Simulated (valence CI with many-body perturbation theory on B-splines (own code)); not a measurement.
Fl107+: what each term of the Hamiltonian does

Computed by relativistic CI+MBPT: five valence electrons over a frozen Dirac-Fock core [He], radial functions for each j: 9 s, 9 p, 8 d, 6 f, 3 g, 1 h, with the one-electron correlation potential Σ1 (screened to all orders), the two-electron term Σ2, the three-electron term Σ3, Breit, model QED; selected single and double excitations, second order for the rest (own B-spline code, finite nucleus).

No measured spectrum was set against this ion. As an estimate, large intervals hold to a few tenths of a per cent, small ones and those within an open d or f shell to about a per cent. Among the levels kept, up to 1800 cm⁻¹ of a level comes from second order outside the variational space, and about a tenth of that is noise between levels of different J, which matters for small intervals. The start configuration was taken from a lighter ion of the sequence.

Each rung adds one term. CI alone is the Dirac-Coulomb CI over the frozen core; QED comes last and gives the full result, which names the levels. Energies are above (2s^2 2p1/2^2 2p3/2) J=3/2 on the same rung, in eV.

Levels are named by their leading jj configuration (3d3/2^4 stands for four electrons in 3d with j = 3/2), which in mixed levels can hold well under half, so a name can repeat and another be missing. Letters in brackets count levels of one name in rising energy.

| Level | CI alone | + Σ1 | + Σ2 | + Σ3 | + Breit | Full |
| --- | --- | --- | --- | --- | --- | --- |
| (2s^2 2p1/2 2p3/2^2) J=3/2 | 12494 | 12495 | 12495 | 12495 | 12338 | 12330 |
| (2s^2 2p1/2 2p3/2^2) J=5/2 | 12542 | 12543 | 12543 | 12543 | 12347 | 12339 |
| (2s^2 2p1/2 2p3/2^2) J=1/2 | 12611 | 12612 | 12612 | 12612 | 12467 | 12459 |
| (2s 2p1/2^2 2p3/2^2) J=5/2 | 13103 | 13103 | 13102 | 13101 | 13021 | 12929 |
| (2s 2p1/2^2 2p3/2^2) J=1/2 | 13267 | 13267 | 13267 | 13266 | 13231 | 13138 |
| (2s 2p1/2^2 2p3/2^2) J=3/2 | 13293 | 13293 | 13292 | 13291 | 13235 | 13143 |
| (2s^2 2p1/2^2 3s) J=1/2 | 19517 | 19517 | 19517 | 19517 | 19501 | 19512 |
| (2s^2 2p1/2^2 3p1/2) J=1/2 | 19697 | 19697 | 19697 | 19697 | 19710 | 19696 |
| (2s^2 2p1/2^2 3p3/2) J=3/2 | 23383 | 23383 | 23383 | 23383 | 23353 | 23338 |
| (2s^2 2p1/2^2 3d3/2) J=3/2 | 23533 | 23533 | 23534 | 23533 | 23505 | 23485 |
| (2s^2 2p1/2^2 3d5/2) J=5/2 | 24256 | 24256 | 24256 | 24256 | 24214 | 24195 |
| (2s^2 2p3/2^3) J=3/2 | 25188 | 25191 | 25191 | 25190 | 24898 | 24881 |
| (2s 2p1/2 2p3/2^3) J=3/2 [a] | 25661 | 25662 | 25662 | 25661 | 25457 | 25356 |
| (2s 2p1/2 2p3/2^3) J=5/2 | 25744 | 25745 | 25745 | 25744 | 25489 | 25388 |
| (2s 2p1/2 2p3/2^3) J=3/2 [b] | 25871 | 25872 | 25871 | 25870 | 25648 | 25546 |
| (2s 2p1/2 2p3/2^3) J=1/2 | 25857 | 25858 | 25858 | 25857 | 25652 | 25551 |
| (2p1/2^2 2p3/2^3) J=3/2 | 26513 | 26513 | 26512 | 26511 | 26405 | 26221 |
| (2s^2 2p1/2^2 4s) J=1/2 | 30133 | 30133 | 30134 | 30133 | 30097 | 30089 |
| (2s^2 2p1/2^2 4p1/2) J=1/2 | 30205 | 30205 | 30206 | 30205 | 30175 | 30157 |

(1) How does the ionisation energy move along the ladder, and which term matters most?

Results:

(1) CI alone 42253, + Σ1 42254, + Σ2 42254, + Σ3 42254, + Breit 42210, + QED 42190 eV. The largest step is Breit, -44 eV.

The calculation behind this took 5.1 min of wall time on one thread of Arm Neoverse N1. The host was shared, so the time is rough.
